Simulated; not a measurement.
Candidate structures and what became of them. [BH2]+. Multiplicity 1 throughout.

Atoms are numbered as in this geometry, which each start damages in one way:

```xyz
3

B      0.0004    -0.0019    -0.0002
H     -1.1751    -0.0064     0.0156
H      1.1747     0.0083    -0.0154
```
Charge +1, spin multiplicity 1.

Level of theory: PBE-D3(BJ)/def2-TZVP, restricted.

|  | start | first stationary point | final structure | point group | ΔE (kcal/mol) |
|---|---|---|---|---|---|
| A | bond B1-H3 stretched by 0.5 A | minimum | same bonds | D∞h | 0.0 |
| B | all coordinates scaled by 1.25 | minimum | same bonds | D∞h | 0.0 |
| C | bond B1-H2 stretched by 0.5 A | minimum | same bonds | D∞h | 0.0 |
| D | all coordinates scaled by 0.88 | minimum | same bonds | D∞h | 0.0 |

ΔE is the electronic energy of the final structure above the lowest one found. Bonds are judged by distance (1.2 times the sum of covalent radii, 1.32 for bridging hydrogen, 1.5 where pieces are held stiffly; atoms across a flat four-ring of two O, N, S or halogen bridges, and doubly bridged s-block atoms, are not joined). A few starts can't show that the lowest structure is among them.
